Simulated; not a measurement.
The krypton ion Kr14+, 22 electrons, occupied as [Ar] 3d3 4s1 (not the ground configuration).

Calculated with a radial shooting solver on a logarithmic mesh with Libxc functionals: Dirac Kohn-Sham, PW91, spin-unpolarised, spherical densities, point nucleus; open shells fill j = l - 1/2 first.

Energy parts (eV):
| part | energy |
|---|---|
| total | -73246.257 |
| kinetic | 75331.932 |
| electron-nucleus | -167053.177 |
| Hartree | 20699.983 |
| exchange-correlation | -2224.995 |

Orbitals (lengths in bohr, moments of r in powers of bohr; <r^-3> diverges for s and p1/2):
| orbital | occ. | eigenvalue (eV) | <r^4> | <r> | <r^-3> | <r^2> |
|---|---|---|---|---|---|---|
| 1s1/2 | 2 | -14617.28 | 0.00001387 | 0.04149 | - | 0.002319 |
| 2s1/2 | 2 | -2328.127 | 0.002663 | 0.1826 | - | 0.03933 |
| 2p1/2 | 2 | -2150.088 | 0.001818 | 0.1568 | - | 0.03014 |
| 2p3/2 | 4 | -2096.044 | 0.001972 | 0.1607 | 1434 | 0.03153 |
| 3s1/2 | 2 | -662.5694 | 0.1130 | 0.4901 | - | 0.2740 |
| 3p1/2 | 2 | -599.9699 | 0.1131 | 0.4816 | - | 0.2683 |
| 3p3/2 | 4 | -589.9988 | 0.1199 | 0.4891 | 267.4 | 0.2765 |
| 3d3/2 | 3 | -486.2681 | 0.1033 | 0.4525 | 39.21 | 0.2410 |
| 3d5/2 | 0 | -484.3388 | 0.1050 | 0.4548 | 37.98 | 0.2432 |
| 4s1/2 | 1 | -289.8291 | 2.020 | 1.036 | - | 1.205 |

The highest occupied level is 4s1/2 at -289.83 eV. The configuration is held as typed, so some empty levels lie below it. The density falls to 0.001 e/bohr^3 at r = 1.94 bohr. Summed over all electrons, <r^2> = 4.388 bohr^2, which gives a Langevin (diamagnetic) susceptibility term of -3.48 x 10^-6 cm^3/mol.

Time and hardware: the calculation behind this needed 0.08 s of wall time on one thread of Arm Neoverse V2. The host was shared with other jobs.
